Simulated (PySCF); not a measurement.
# Vertical ionisation of several complexes

Computed with PySCF 2.14.0, PBE0, def2-SVP on the ligands and scalar-relativistic core potentials on the metal (def2; Stuttgart 1997 for actinides; CRENBL for Ra), no spin-orbit coupling, vacuum. One electron is taken off at the relaxed geometry; the lower of the one or two spin states computed is given. Charges are Mulliken's.

```tsv
compound	state	point group	M–first ligand (Å)	ionisation energy (eV)	−ε(HOMO) (eV)	state after	change of charge on M (e)	spin on M after (e)
[Bi(CCH)]2+	singlet	C∞v	2.062	22.43	20.32	doublet	0.48	-0.01
[La(P5)]2+	singlet	C5v	3.067	17.34	15.62	doublet	0.22	-0.03
[Ra(PH3)]2+	singlet	C3v	3.378	19.17	16.73	doublet	0.17	0.03
```

Question: What follows for compound [Pb(HCN)]2+, state singlet, point group C∞v, M–first ligand (Å) 2.368?

Answer: ionisation energy (eV): 24.30, −ε(HOMO) (eV): 21.45, state after: doublet, change of charge on M (e): 0.19, spin on M after (e): -0.01.

One start shape was tried for each compound. Distances are means of the shortest metal–ligand contacts. Open shells may have lower solutions than those found.

Timing: 13 timed runs behind this (inputs of 4 to 6 atoms) needed 0.6 to 37 s of wall time each (median 3.4 s), on 2 threads of various Arm Neoverse and Intel Xeon processors. The hosts were shared with other jobs.
